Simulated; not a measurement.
Energy difference R1 + R2 → P1, each structure at its B3LYP-D3(BJ)/def2-SVP stationary point, reached from a drawn start (curvature not checked).
R1: FH9O3Si4 (SMILES F[Si](O[SiH3])(O[SiH3])O[SiH3]), charge 0, multiplicity 1.
P1, FH11O4Si4 (SMILES F[Si](O[SiH3])(O[SiH3])O[SiH3].O) (charge 0, multiplicity 1):
```json
[
 {"atom": "F", "x (Å)": "0.4471", "y (Å)": "-0.5810", "z (Å)": "-2.1871"},
 {"atom": "Si", "x (Å)": "0.1394", "y (Å)": "-0.0497", "z (Å)": "-0.6885"},
 {"atom": "O", "x (Å)": "0.1247", "y (Å)": "1.5651", "z (Å)": "-0.7240"},
 {"atom": "Si", "x (Å)": "-0.0853", "y (Å)": "2.9365", "z (Å)": "0.2234"},
 {"atom": "O", "x (Å)": "-1.3072", "y (Å)": "-0.6919", "z (Å)": "-0.2456"},
 {"atom": "Si", "x (Å)": "-2.5561", "y (Å)": "-1.5556", "z (Å)": "-0.9577"},
 {"atom": "O", "x (Å)": "1.3195", "y (Å)": "-0.6562", "z (Å)": "0.2813"},
 {"atom": "Si", "x (Å)": "2.7678", "y (Å)": "-1.4842", "z (Å)": "0.1093"},
 {"atom": "H", "x (Å)": "-1.4580", "y (Å)": "2.9924", "z (Å)": "0.7854"},
 {"atom": "H", "x (Å)": "0.0894", "y (Å)": "4.0781", "z (Å)": "-0.7184"},
 {"atom": "H", "x (Å)": "0.9602", "y (Å)": "3.0254", "z (Å)": "1.2734"},
 {"atom": "H", "x (Å)": "-2.0704", "y (Å)": "-2.8988", "z (Å)": "-1.3766"},
 {"atom": "H", "x (Å)": "-3.6192", "y (Å)": "-1.6989", "z (Å)": "0.0709"},
 {"atom": "H", "x (Å)": "-3.0808", "y (Å)": "-0.8188", "z (Å)": "-2.1391"},
 {"atom": "H", "x (Å)": "3.3600", "y (Å)": "-1.5993", "z (Å)": "1.4675"},
 {"atom": "H", "x (Å)": "3.6853", "y (Å)": "-0.7317", "z (Å)": "-0.7884"},
 {"atom": "H", "x (Å)": "2.5146", "y (Å)": "-2.8397", "z (Å)": "-0.4510"},
 {"atom": "O", "x (Å)": "-0.4397", "y (Å)": "0.7193", "z (Å)": "2.1404"},
 {"atom": "H", "x (Å)": "-1.1391", "y (Å)": "0.1347", "z (Å)": "1.8108"},
 {"atom": "H", "x (Å)": "0.3476", "y (Å)": "0.1545", "z (Å)": "2.1138"}
]
```
R2, H2O (SMILES O) (charge 0, multiplicity 1):
```xyz
3

O      0.00000     0.00000     0.40073
H      0.00000     0.75701    -0.20042
H      0.00000    -0.75701    -0.20042
```

P less R. No zero-point or thermal terms. One arrangement of each flexible species, with no search for the lowest. No counterpoise correction.

Cores are frozen in the correlated methods.

Codes used: unnamed code (Gaussian orbitals). All values are computed, each at the level named.

Total energies in hartree:

| structure | PBE/def2-TZVPP | B3LYP/def2-TZVPP | CCSD(T)/cc-pV(D+d)Z |
|---|---|---|---|
| R1 | -1488.469550 | -1489.528852 | -1486.606530 |
| P1 | -1564.855693 | -1565.998189 | -1562.863818 |
| R2 | -76.380213 | -76.466550 | -76.241267 |

Q: Work out the reaction energy at each level in meV (1 hartree = 27211.38625 meV), and say how far PBE/def2-TZVPP lies from CCSD(T)/cc-pV(D+d)Z.

A: 
- PBE/def2-TZVPP: (-1564.855693) − (-1488.469550) − (-76.380213) = -0.005930 hartree = -161.4 meV
- B3LYP/def2-TZVPP: (-1565.998189) − (-1489.528852) − (-76.466550) = -0.002787 hartree = -75.8 meV
- CCSD(T)/cc-pV(D+d)Z: (-1562.863818) − (-1486.606530) − (-76.241267) = -0.016021 hartree = -436.0 meV
PBE/def2-TZVPP less CCSD(T)/cc-pV(D+d)Z: 274.6 meV. CCSD(T)/cc-pV(D+d)Z is the level counted from, and no exact or measured value. P1 is a non-covalent complex with water, and without a counterpoise correction the small double-zeta basis makes its binding too strong through basis set superposition. The difference therefore mixes this basis effect with what the functional misses, such as dispersion, which PBE and B3LYP are run without here.

The program is a code for electronic structure.
